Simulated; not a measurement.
Candidate structures and what became of them. [AlH2]+, drawn as [AlH2+]. Multiplicity 1 throughout.

Atoms are numbered as in this geometry, which each start damages in one way:

```xyz
3

Al     0.0001     0.0006     0.0001
H      0.2774    -1.4976     0.0932
H     -0.2775     1.4970    -0.0933
```
Charge +1, spin multiplicity 1.

Calculation: frozen-core CCSD(T)/def2-TZVP, restricted as run.

```json
[
 {"": "A", "start": "bond Al1-H3 stretched by 0.5 A", "first stationary point": "minimum", "final structure": "same bonds", "point group": "D∞h", "ΔE (kcal/mol)": "0.0"},
 {"": "B", "start": "bond Al1-H2 stretched by 0.9 A", "first stationary point": "minimum", "final structure": "same bonds", "point group": "D∞h", "ΔE (kcal/mol)": "0.0"},
 {"": "C", "start": "all coordinates scaled by 0.88", "first stationary point": "minimum", "final structure": "same bonds", "point group": "D∞h", "ΔE (kcal/mol)": "0.0"},
 {"": "D", "start": "all coordinates scaled by 1.25", "first stationary point": "minimum", "final structure": "same bonds", "point group": "D∞h", "ΔE (kcal/mol)": "0.0"}
]
```

ΔE is the electronic energy of the final structure above the lowest one found. Bonds are judged by distance (1.2 times the sum of covalent radii, 1.32 for bridging hydrogen, 1.5 where pieces are held stiffly; atoms across a flat four-ring of two O, N, S or halogen bridges, and doubly bridged s-block atoms, are not joined). These are local relaxations, not a global search.
